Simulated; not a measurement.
C$_{6}$H$_{16}$NSi, charge +1, singlet, at a GFN2-xTB geometry (a state made from the parent by changing its charge); REVPBE/STO-3G.

Input for the program:
Input:
```yaml
crystal:
  periodic: [false, false, false]
  atoms:
    - {symbol: C, position_ang: [1.85016036, 0.15275445, -1.53830907]}
    - {symbol: C, position_ang: [1.18570532, -0.66137426, -0.43372708]}
    - {symbol: C, position_ang: [2.17912250, -1.01257269, 0.66435086]}
    - {symbol: N, position_ang: [0.00239877, 0.07577336, 0.07168549]}
    - {symbol: Si, position_ang: [0.07996878, 1.20466011, 1.30283793]}
    - {symbol: C, position_ang: [-1.25109522, -0.29151950, -0.62876994]}
    - {symbol: C, position_ang: [-1.90047098, -1.46938359, 0.08974404]}
    - {symbol: C, position_ang: [-2.22240120, 0.87240290, -0.75807994]}
    - {symbol: H, position_ang: [1.14475133, 0.39315141, -2.32937202]}
    - {symbol: H, position_ang: [2.66688671, -0.41529485, -1.97393857]}
    - {symbol: H, position_ang: [2.25047107, 1.08112412, -1.13669582]}
    - {symbol: H, position_ang: [0.80402941, -1.59490161, -0.85620360]}
    - {symbol: H, position_ang: [1.67101491, -1.43339755, 1.52932948]}
    - {symbol: H, position_ang: [2.87244641, -1.76064114, 0.28815019]}
    - {symbol: H, position_ang: [2.76665916, -0.14945785, 0.96814951]}
    - {symbol: H, position_ang: [-1.10762842, 1.94874958, 1.66226122]}
    - {symbol: H, position_ang: [1.33828527, 1.41594549, 1.98548576]}
    - {symbol: H, position_ang: [-0.95651973, -0.60103741, -1.63566481]}
    - {symbol: H, position_ang: [-1.21569363, -2.30920528, 0.17205928]}
    - {symbol: H, position_ang: [-2.21202995, -1.17696478, 1.09009438]}
    - {symbol: H, position_ang: [-2.77587919, -1.79950592, -0.46169301]}
    - {symbol: H, position_ang: [-2.72451172, 1.08418402, 0.18309408]}
    - {symbol: H, position_ang: [-2.98948585, 0.61312260, -1.48352182]}
    - {symbol: H, position_ang: [-1.71527500, 1.76663014, -1.11431718]}
basis:
  gaussian:
    orbitals: STO-3G
hamiltonian:
  xc: revpbe
total_charge: 1
```

Predict the main parts of the log of this run.


```
Functional definition: revPBE
826 factors; integrals over basis functions are off by at most 4.6e-5 eV
mean field evaluation 1: about -15650.9289 eV, gradient 3.3e1 eV
mean field evaluation 2: about -15626.7685 eV, gradient 8.7e1 eV
mean field evaluation 4: about -15655.2499 eV, gradient 1.8e0 eV
mean field evaluation 8: about -15655.0213 eV, gradient 1.7e-1 eV
mean field evaluation 16: about -15655.0215 eV, gradient 6.3e-6 eV
mean field -15655.02145596 eV, -575.3114271520 hartree, gradient 6.4e-6 eV, S^2 0.000000; 0 other end points of the search recorded, 0 dependent functions left out
reference -15655.02149836 eV, -575.3114287102 hartree; 36, 36 occupied and 24, 24 virtual orbitals, 826 factors
Total energy: -15655.02149836 eV, -575.3114287102 hartree
```
